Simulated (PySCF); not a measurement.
Positional isomers: quinoline boryl. Isolated molecules, 0 K electronic values unless said otherwise. One relaxed conformer stands for each flexible species; it need not be the lowest. Strings in code marks are SMILES.

The HOMO–LUMO gap from two functionals at the same geometries (B3LYP-D3(BJ)/def2-SVP), both in PySCF: PBE-D3(BJ)/def2-TZVP and B3LYP-D3(BJ)/def2-TZVP. B3LYP has the VWN-RPA correlation part, as in Gaussian. 

| species | B3LYP-D3(BJ)/def2-TZVP (eV) |
|---|---|
| `Bc1ccc2ccccc2n1` | 4.08 |
| `c1ccnc2cc(B)ccc21` | 4.27 |
| `Bc1ccc2ncccc2c1` | 4.30 |
| `Bc1cccc2cccnc12` | 4.45 |
| `Bc1cccc2ncccc12` | 4.35 |
| `c12ccccc2nccc1B` | 3.91 |

Q: What does PBE-D3(BJ)/def2-TZVP give for each?

A: 
- `Bc1ccc2ccccc2n1`: 2.45
- `c1ccnc2cc(B)ccc21`: 2.86
- `Bc1ccc2ncccc2c1`: 2.87
- `Bc1cccc2cccnc12`: 2.68
- `Bc1cccc2ncccc12`: 2.75
- `c12ccccc2nccc1B`: 2.51
Over these rows, drawn at random from the members with no instability flagged (it was tested for open shells, ions and some series alone), PBE minus B3LYP-D3(BJ): mean -1.54 eV, from -1.77 eV to -1.41 eV.
